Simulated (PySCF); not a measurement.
**Löwdin shares of the frontier orbitals**

Compound: PhSiCl2SBu, C₁₀H₁₄Cl₂SSi.
Atom-mapped SMILES: `[CH3:1][CH2:2][CH2:3][CH2:4][S:5][Si:6]([Cl:7])([Cl:8])[c:9]1[cH:10][cH:11][cH:12][cH:13][cH:14]1` (hydrogens: H15, H16, H17 on C1; H18, H19 on C2; H20, H21 on C3; H22, H23 on C4; H24 on C10; H25 on C11; H26 on C12; H27 on C13; H28 on C14)

Geometry (PBE0-D3(BJ)/def2-SVP, Å), atoms numbered from 1 in this order:
```xyz
28
C10H14Cl2SSi angstrom
C      5.094    1.020    0.035
C      4.184   -0.198    0.062
C      2.779    0.122    0.558
C      1.879   -1.101    0.567
S      0.213   -0.798    1.269
Si    -0.846    0.026   -0.365
Cl    -0.483   -1.112   -2.057
Cl    -0.252    1.948   -0.861
C     -2.648    0.023    0.073
C     -3.243   -1.181    0.484
C     -4.593   -1.219    0.822
C     -5.363   -0.057    0.754
C     -4.781    1.143    0.348
C     -3.430    1.184    0.010
H      5.197    1.464    1.038
H      6.103    0.764   -0.322
H      4.693    1.802   -0.630
H      4.629   -0.979    0.704
H      4.122   -0.638   -0.949
H      2.330    0.905   -0.075
H      2.826    0.545    1.576
H      2.298   -1.894    1.206
H      1.758   -1.527   -0.441
H     -2.645   -2.095    0.545
H     -5.048   -2.160    1.142
H     -6.422   -0.088    1.019
H     -5.383    2.053    0.295
H     -2.977    2.126   -0.307
```

Level of theory: TDDFT CAM-B3LYP/def2-SVPD, vertical, gas phase, core orbitals frozen in the response in PySCF 2.14.0, density-fitted response routines.

Frontier orbitals with the atoms that hold most of them (Löwdin shares over 4%, at most four atoms; ? is withheld):

```json
{"orbital": "LUMO+2", "ε (eV)": "0.64", "atoms": "S5 21%, Cl8 16%, Si6 14%, Cl7 12%"}
{"orbital": "LUMO+1", "ε (eV)": "0.43", "atoms": "C13 16%, C10 16%, C11 15%, C14 15%"}
{"orbital": "LUMO", "ε (eV)": "-0.16", "atoms": "?"}
{"orbital": "HOMO", "ε (eV)": "-8.60", "atoms": "?"}
{"orbital": "HOMO-1", "ε (eV)": "-8.88", "atoms": "C10 22%, C13 22%, C14 16%, C11 16%"}
{"orbital": "HOMO-2", "ε (eV)": "-8.93", "atoms": "C9 24%, C12 22%, C11 14%, C14 14%"}
{"orbital": "HOMO-3", "ε (eV)": "-9.91", "atoms": "S5 38%, Cl8 14%, Cl7 12%, Si6 10%"}
```

(1) Which atoms hold the LUMO, and with what shares?

(2) Give the leading atoms of the HOMO.

(3) How does S1 compare with the orbital gap of 8.44 eV?

## Answers

(1) C9 (bonded to 2 C and Si) 17%; C12 (bonded to 2 C and H) 17%; C10 (bonded to 2 C and H) 11%; C14 (bonded to 2 C and H) 10%.

(2) S5 (bonded to C and Si) 65%; C4 (bonded to C, S and 2 H) 8%; Si6 (bonded to C, 2 Cl and S) 5%; Cl8 (bonded to Si) 5%.

(3) S1 is at 5.30 eV (f = 0.0076), 3.13 eV below the gap, made of HOMO-1→LUMO (52%), HOMO-2→LUMO+1 (29%). Its leading pair isn't HOMO and LUMO; the energies of that pair differ by 8.72 eV. 

Next come S2 at 5.52 eV (f 0.0057), HOMO→LUMO (37%), HOMO→LUMO+2 (25%), HOMO→LUMO+1 (10%); S3 at 5.91 eV (f 0.137), HOMO-2→LUMO (69%), HOMO-1→LUMO+1 (18%); S4 at 6.11 eV (f 0.021), HOMO→LUMO (45%), HOMO→LUMO+2 (27%), HOMO→LUMO+1 (11%); S5 at 6.69 eV (f 0.0024), HOMO-3→LUMO (60%), HOMO-4→LUMO (20%).

Löwdin shares depend on the basis, the more so with diffuse functions.

One conformer stands for the species.

Cost: the TDDFT CAM-B3LYP/def2-SVPD run behind this (28 atoms in its input) took 3.8 min (wall time) on 2 threads of Intel Xeon Platinum 8488C, with a peak memory of 3.5 GiB. The host was shared with other jobs, which can slow a run.
